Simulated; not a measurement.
Relaxation of Cl2K2 (start arrangement: planar ring, atoms in the order K-Cl-K-Cl). Method: PBE0-D3(BJ)/def2-TZVP, restricted.

Input:
```yaml
crystal:
  periodic: [false, false, false]
  atoms:
    - { symbol: K, position_ang: [2.2581, 0.0, 0.0] }
    - { symbol: Cl, position_ang: [0.0, 2.2581, 0.0] }
    - { symbol: K, position_ang: [-2.2581, 0.0, 0.0] }
    - { symbol: Cl, position_ang: [0.0, -2.2581, 0.0] }
basis:
  gaussian: { orbitals: def2-TZVP }
hamiltonian:
  xc: pbe0
  dispersion: d3bj
magnetization:
  spin_polarized: false
relax:
  f_tol: 0.004
  max_steps: 150
  escape_saddle: false
```

Output:

```
[...]
integrals: 0.09 GiB planned
1244 factors; their error is unknown
mean field: 0.67 GiB planned
mean field evaluation 1: about -57680.6200 eV, gradient 3.1e1 eV
mean field evaluation 2: about -57679.9923 eV, gradient 3.9e1 eV
mean field evaluation 4: about -57683.4287 eV, gradient 8.5e-1 eV
mean field evaluation 8: about -57683.6815 eV, gradient 9.9e-3 eV
mean field -57683.68147878 eV, -2119.8361949416 hartree, gradient 1.4e-5 eV, S^2 0.000000; 0 other end points of the search recorded, 0 dependent functions left out
the calculation of the forces begins
reference -57683.68155268 eV, -2119.8361976575 hartree; 36, 36 occupied and 104, 104 virtual orbitals, 1244 factors
relax step   1: F+E_penalty+E_count = -57683.79074291 eV  Δ(F+E_penalty+E_count) = +0.000e0 eV  max|allowed force component| = 8.419e-1 eV/Å  Δτ_max = 0.0000 Å  (25 SCF iters, accepted)
these checks for a lower state are left out or cut short: starts, cluster_reference, orbital_swaps, neighbouring_geometries, increment
integrals: 0.09 GiB planned
1244 factors; their error is unknown
mean field: 0.68 GiB planned
mean field evaluation 16: about -57683.6994 eV, gradient 2.6e-2 eV
mean field -57683.94903643 eV, -2119.8460275039 hartree, gradient 4.3e-6 eV, S^2 0.000000; 0 other end points of the search recorded, 0 dependent functions left out
the calculation of the forces begins
reference -57683.94910613 eV, -2119.8460300654 hartree; 36, 36 occupied and 104, 104 virtual orbitals, 1244 factors
relax step   2: F+E_penalty+E_count = -57684.06136709 eV  Δ(F+E_penalty+E_count) = -2.706e-1 eV  max|allowed force component| = 5.301e-1 eV/Å  Δτ_max = 0.1929 Å  (28 SCF iters, accepted)
these checks for a lower state are left out or cut short: starts, cluster_reference, orbital_swaps, neighbouring_geometries, increment
integrals: 0.09 GiB planned
1244 factors; their error is unknown
mean field: 0.70 GiB planned
mean field -57684.03363531 eV, -2119.8491364553 hartree, gradient 5.2e-6 eV, S^2 0.000000; 0 other end points of the search recorded, 0 dependent functions left out
the calculation of the forces begins
reference -57684.03369870 eV, -2119.8491387847 hartree; 36, 36 occupied and 104, 104 virtual orbitals, 1244 factors
relax step   3: F+E_penalty+E_count = -57684.15255167 eV  Δ(F+E_penalty+E_count) = -9.118e-2 eV  max|allowed force component| = 4.334e-1 eV/Å  Δτ_max = 0.1938 Å  (29 SCF iters, accepted)
these checks for a lower state are left out or cut short: starts, cluster_reference, orbital_swaps, neighbouring_geometries, increment
integrals: 0.09 GiB planned
1244 factors; their error is unknown
mean field: 0.69 GiB planned
mean field evaluation 32: about -57683.8289 eV, gradient 2.7e-2 eV
mean field -57684.08142452 eV, -2119.8508926764 hartree, gradient 9.0e-6 eV, S^2 0.000000; 0 other end points of the search recorded, 0 dependent functions left out
the calculation of the forces begins
reference -57684.08149081 eV, -2119.8508951127 hartree; 36, 36 occupied and 104, 104 virtual orbitals, 1244 factors
relax step   4: F+E_penalty+E_count = -57684.19766436 eV  Δ(F+E_penalty+E_count) = -4.511e-2 eV  max|allowed force component| = 1.084e-1 eV/Å  Δτ_max = 0.0924 Å  (28 SCF iters, accepted)
these checks for a lower state are left out or cut short: starts, cluster_reference, orbital_swaps, neighbouring_geometries, increment
integrals: 0.09 GiB planned
1244 factors; their error is unknown
mean field: 0.69 GiB planned
mean field -57684.08514796 eV, -2119.8510295103 hartree, gradient 5.7e-6 eV, S^2 0.000000; 0 other end points of the search recorded, 0 dependent functions left out
the calculation of the forces begins
reference -57684.08521367 eV, -2119.8510319250 hartree; 36, 36 occupied and 104, 104 virtual orbitals, 1244 factors
relax step   5: F+E_penalty+E_count = -57684.20200561 eV  Δ(F+E_penalty+E_count) = -4.341e-3 eV  max|allowed force component| = 1.704e-2 eV/Å  Δτ_max = 0.0182 Å  (29 SCF iters, accepted)
these checks for a lower state are left out or cut short: starts, cluster_reference, orbital_swaps, neighbouring_geometries, increment
integrals: 0.09 GiB planned
1244 factors; their error is unknown
mean field: 0.69 GiB planned
mean field -57684.08513473 eV, -2119.8510290242 hartree, gradient 6.2e-5 eV, S^2 0.000000; 0 other end points of the search recorded, 0 dependent functions left out
the calculation of the forces begins
reference -57684.08520033 eV, -2119.8510314350 hartree; 36, 36 occupied and 104, 104 virtual orbitals, 1244 factors
relax step   6: F+E_penalty+E_count = -57684.20210789 eV  Δ(F+E_penalty+E_count) = -1.023e-4 eV  max|allowed force component| = 9.060e-4 eV/Å  Δτ_max = 0.0035 Å  (20 SCF iters, accepted)
integrals: 0.09 GiB planned
1244 factors; their error is unknown
mean field: 0.69 GiB planned
mean field evaluation 64: about -57684.0851 eV, gradient 9.5e-5 eV
mean field -57684.08513473 eV, -2119.8510290242 hartree, gradient 6.2e-5 eV, S^2 0.000000; 1 other end points of the search recorded, 0 dependent functions left out
the calculation of the forces begins
reference -57684.08520033 eV, -2119.8510314350 hartree; 36, 36 occupied and 104, 104 virtual orbitals, 1244 factors
Total energy: -57684.20217349 eV, -2119.8553301194 hartree
Atom 0 at     1.961707     0.000000    -0.000000 Å, force     0.000906     0.000000    -0.000000 eV/Å
Atom 1 at     0.000000     2.109496     0.000000 Å, force     0.000000     0.000868     0.000000 eV/Å
Atom 2 at    -1.961707     0.000000    -0.000000 Å, force    -0.000906    -0.000000    -0.000000 eV/Å
Atom 3 at     0.000000    -2.109496     0.000000 Å, force    -0.000000    -0.000868     0.000000 eV/Å
Dipole moment:     0.000000    -0.000000    -0.000000 e Å
```

Vibrations at the relaxed geometry, end of the output:

```
these checks for a lower state are left out or cut short: stability, starts, cluster_reference, orbital_swaps, neighbouring_geometries, increment
integrals: 0.09 GiB planned
1244 factors; their error is unknown
mean field: 0.69 GiB planned
mean field -57684.08510946 eV, -2119.8510280956 hartree, gradient 8.5e-7 eV, S^2 0.000000; 0 other end points of the search recorded, 0 dependent functions left out
the calculation of the forces begins
reference -57684.08517505 eV, -2119.8510305060 hartree; 36, 36 occupied and 104, 104 virtual orbitals, 1244 factors
Total energy: -57684.20217349 eV, -2119.8553301194 hartree
Atom 0 at     1.961707     0.000000     0.000000 Å, force     0.000904    -0.000000    -0.000000 eV/Å
Atom 1 at     0.000000     2.109496     0.000000 Å, force    -0.000000     0.000865     0.000000 eV/Å
Atom 2 at    -1.961707     0.000000     0.000000 Å, force    -0.000904    -0.000000    -0.000000 eV/Å
Atom 3 at     0.000000    -2.109496     0.000000 Å, force    -0.000000    -0.000865    -0.000000 eV/Å
Dipole moment:    -0.000000    -0.000000    -0.000000 e Å
Vibrations: 64.63 92.78 175.79 194.00 203.54 204.36 cm⁻¹, zero-point energy 0.057969 eV
```

Outcome: the network of the start is kept, and the end is planar, 4 bonds (2 Cl with 2 neighbours, 2 K with 2 neighbours); minimum. Bonds are judged by distance (1.2 times the sum of covalent radii, 1.32 for bridging hydrogen, 1.5 where pieces are held stiffly; atoms across a flat four-ring of two O, N, S or halogen bridges, and doubly bridged s-block atoms, are not joined).
